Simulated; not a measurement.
Computed order of ionisation of seaborgium. At each step one electron was removed from each of the four highest sub-shells of the ion before, moves of one valence electron (up to charge 6) and the configuration listed by NIST were tried, and the lowest configuration was kept. All-electron calculation, scalar-relativistic Kohn-Sham, PBE, spin-polarised, spherical densities, finite nucleus; Fermi nuclear charge, rms radius of each element as measured or else 0.836 A^(1/3) + 0.57 fm. Program: a radial shooting solver on a logarithmic mesh with Libxc functionals. Open shells are filled with parallel spins first.

species  lowest configuration found                  NIST configuration  margin to the next tried (eV)  IE (eV)  NIST IE (eV)       kind
Sg                [Rn] 5f14 6d4 7s2                                same                          0.888    8.352           7.8  semi-emp.
Sg+               [Rn] 5f14 6d3 7s2                                same                          0.280   16.686          17.1  semi-emp.
Sg2+              [Rn] 5f14 6d3 7s1                                same                          0.488   26.198          25.8  semi-emp.
Sg3+              [Rn] 5f14 6d2 7s1  [Rn] 5f14 6d3 lies 0.429 eV higher                          0.429   35.828          35.5  semi-emp.
Sg4+                  [Rn] 5f14 6d2                                same                          1.019   46.604          47.2  semi-emp.
Sg5+                  [Rn] 5f14 6d1                                same                          2.589   58.397          59.3  semi-emp.
Sg6+                      [Rn] 5f14                                same                         36.174   109.74           109     theory
Sg7+                      [Rn] 5f13                                same                          5.652   131.71           122     theory
Sg8+                      [Rn] 5f12                                same                          1.928   152.51           152     theory
Sg9+                  [Hg] 5f12 6p5      [Rn] 5f11 lies 2.031 eV higher                          2.031   169.54           170     theory
Sg10+                 [Hg] 5f12 6p4              differs (not computed)                          4.480   186.76           200     theory
Sg11+                 [Hg] 5f12 6p3              differs (not computed)                          7.124   209.01           224     theory
Sg12+                 [Hg] 5f12 6p2              differs (not computed)                          5.106   227.21           251     theory
Sg13+                 [Hg] 5f12 6p1              differs (not computed)                          8.183   245.58           285     theory

Reference values: NIST Atomic Spectra Database (exp. = measured, semi-emp. = semi-empirical, theory = theoretical value adopted there). Open shells are spherical and high-spin; term and fine-structure splittings are not resolved. Spin-orbit splitting is averaged out at the scalar-relativistic level.

Beside tabulated values, note that scalar-relativistic runs lack spin-orbit coupling.

Run times: 15 timed runs behind this took 0.33 to 4 s of wall time each (median 0.35 s), on one thread (processor not recorded).
